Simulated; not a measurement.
C₄HF₅, SMILES `F/C=C(/F)C(F)=C(F)F` at its PBE0-D4/def2-TZVP geometry, where that method's forces vanish. The species carries charge 0 and has multiplicity 1.

```json
{"atom": "F1", "x (Å)": "0.6384", "y (Å)": "-0.6464", "z (Å)": "1.8738"}
{"atom": "C2", "x (Å)": "-0.1416", "y (Å)": "-1.2923", "z (Å)": "1.0157"}
{"atom": "C3", "x (Å)": "-0.3231", "y (Å)": "-0.8547", "z (Å)": "-0.2239"}
{"atom": "F4", "x (Å)": "-1.0786", "y (Å)": "-1.5939", "z (Å)": "-1.0495"}
{"atom": "C5", "x (Å)": "0.2138", "y (Å)": "0.3515", "z (Å)": "-0.8171"}
{"atom": "F6", "x (Å)": "0.7748", "y (Å)": "0.2184", "z (Å)": "-2.0252"}
{"atom": "C7", "x (Å)": "0.1847", "y (Å)": "1.5590", "z (Å)": "-0.2629"}
{"atom": "F8", "x (Å)": "-0.3776", "y (Å)": "1.8254", "z (Å)": "0.8838"}
{"atom": "F9", "x (Å)": "0.7203", "y (Å)": "2.6175", "z (Å)": "-0.8045"}
{"atom": "H10", "x (Å)": "-0.6110", "y (Å)": "-2.1845", "z (Å)": "1.4099"}
```

Question: For each bond, give half the difference of the two atoms' forces along it (eV/Å; positive pushes the atoms apart) under PBE-D4, r2SCAN-D4, B3LYP-D4, ωB97M-V in def2-TZVPP. (An estimate is asked.)

Answer: The calculation gave: 
| bond | length (Å) | PBE-D4 | r2SCAN-D4 | B3LYP-D4 | ωB97M-V |
| --- | --- | --- | --- | --- | --- |
| F1–C2 | 1.327 | 0.48 | 0.31 | 0.42 | 0.41 |
| C2–C3 | 1.327 | 0.34 | 0.16 | -0.13 | -0.40 |
| C2–H10 | 1.082 | -0.12 | -0.21 | -0.21 | -0.12 |
| C3–F4 | 1.341 | 0.54 | 0.35 | 0.39 | 0.28 |
| C3–C5 | 1.447 | -0.63 | -0.46 | -0.13 | 0.27 |
| C5–F6 | 1.339 | 0.55 | 0.35 | 0.39 | 0.30 |
| C5–C7 | 1.329 | 0.17 | 0.05 | -0.28 | -0.52 |
| C7–F8 | 1.305 | 0.47 | 0.22 | 0.35 | 0.32 |
| C7–F9 | 1.304 | 0.50 | 0.21 | 0.33 | 0.31 |

B3LYP here is the variant with VWN-RPA as its local correlation; programs differ in this.

Computed with an electronic-structure code.

Wall times of runs on this molecule (10 atoms): PBE-D4/def2-TZVPP single point, 3.3 s; PBE0-D4/def2-TZVPP single point, 4.8 s; B3LYP-D4/def2-TZVPP single point, 7.5 s; B97M-V/def2-TZVPP single point, 14 s; PBE0-D4/def2-TZVP relaxation, 67 s; PBE0-D4/def2-TZVP vibrational analysis, 4.8 min. They ran on 4 threads of Arm Neoverse V1. The hosts were shared with other jobs. The program was a development build.
